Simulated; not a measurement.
Reaction (ligand exchange at the Si–C bond): `C[SiH](S)CF` + `N[SiH3]` → `C[SiH](S)N[SiH3]` + fluoromethane

Calculated with an electronic-structure code (gas phase, PBE0-D4/def2-TZVP geometries, no zero-point term in ΔE). CCSD(T)/CBS adds triple-zeta CCSD(T) − MP2 to the extrapolated MP2 energy (def2 sets, frozen cores). This one scheme is used for every species. Functionals use def2-TZVPP. Each species was taken in one conformer, which may not be the lowest.

```csv
level,ΔE (eV)
PBE0-D4,-0.85
PBE,-0.74
PBE0,-0.80
SCS-MP2/def2-TZVPP,-0.94
CCSD(T)/def2-TZVPP,-0.91
HF/def2-QZVPP,-0.96
HF/CBS(def2),-0.96
CCSD/CBS(def2),-0.91
```

(1) What does CCSD(T)/CBS give? (Best estimate.)

Largest T1 diagnostic among the species: 0.011.

Results:

(1) Computed: -0.91 eV. The listed levels differ from it by 0.06, 0.17, 0.11, -0.03, 0.00, -0.05, -0.05, 0.00 eV.

From PBE to PBE0 (25 % exact exchange), in def2-TZVPP and without D4, ΔE moves by −0.06 eV. The D4 term adds −0.09 eV with B3LYP and −0.05 eV with PBE0; it sums over pairs of atoms, weighted by their polarisabilities, and B3LYP, whose exchange is more repulsive, gets the larger term.

B3LYP here is the variant with VWN-RPA as its local correlation; programs differ in this.

CCSD(T)/CBS has its own doubt, a few kJ/mol and more with outer-core shells, so smaller differences from it don't rank the levels.

Wall times of runs on species here (5 to 14 atoms): PBE0-D4/def2-TZVPP single point (4 runs), 0.55 to 3.8 s each on 2 to 4 threads, plus one NVIDIA H100 GPU for one of the runs; CCSD(T)/def2-QZVPP single point (2 runs), 16 to 49 s each on 2 to 4 threads. They ran on AMD EPYC 7R13 or Arm Neoverse V2 (where recorded). Some hosts and some GPUs were shared, so the times are rough. The program was a development build.
